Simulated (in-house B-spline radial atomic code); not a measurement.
# Ionising Cm3+ with different functionals

Computed with an all-electron radial atomic-structure program (B-spline basis): scalar-relativistic (spin-free X2C) Hamiltonian, Fermi nucleus of rms radius 5.81532 fm, spin-polarised at highest spin, spherical fractional occupations for the functionals, the average over the highest-spin determinants for Hartree-Fock. The ionisation energy is the difference of two self-consistent energies, [Rn] 5f7 → [Rn] 5f6, without Breit or QED terms; ε is the level of the shell that loses the electron (its least bound occupied spin orbital). There is no spin-orbit coupling in this Hamiltonian.

Hybrids are left out here: with spherical fractional occupations of an open shell their exact exchange keeps a self-interaction that integer-occupation calculations don't have.

| method | rung | ΔSCF (eV) | -ε(5f) (eV) |
| --- | --- | --- | --- |
| Hartree-Fock | Hartree-Fock | 37.61 | 40.10 |
| LDA VWN5 | LDA | 39.84 | 32.25 |
| LDA PW92 | LDA | 39.83 | 32.24 |
| LDA exchange-only | LDA | 38.35 | 30.82 |
| PBE | GGA | 39.69 | 32.10 |
| PBEsol | GGA | ? | ? |
| BLYP | GGA | 39.38 | 31.80 |
| RPBE | GGA | 39.65 | 32.07 |
| PW91 | GGA | 39.74 | 32.16 |
| BP86 | GGA | 39.72 | 32.13 |
| AM05 | GGA | ? | ? |
| OLYP | GGA | 40.07 | 32.43 |
| TPSS | meta-GGA | 39.64 | 32.05 |
| SCAN | meta-GGA | 39.71 | 32.13 |
| r2SCAN | meta-GGA | 39.99 | 32.39 |
| revTPSS | meta-GGA | 39.64 | 32.05 |

Problem. What does PBEsol give?

Solution. ΔSCF 39.69 eV, and -ε(5f) = 32.11 eV.

Problem. What does AM05 give?

Solution. ΔSCF 39.68 eV, and -ε(5f) = 32.09 eV.

Problem. How do they compare with the NIST value?

Solution. NIST lists 37.7 eV ± 0.4 (semi-empirical, ground level to ground level). Errors run from -0.09 to +2.37 eV. The correlated functionals all miss on the same side by more than they spread, so the cause is common to them (spin-orbit coupling, Breit-QED terms, multiplet and fine-structure energies, or a listed next ion that isn't the cheapest removal here) and closeness doesn't rank the functionals. Hartree-Fock also lacks correlation.

Timing: 16 timed runs behind this needed 0.63 to 1.5 s of wall time each (median 0.92 s), on one thread (processor not recorded).
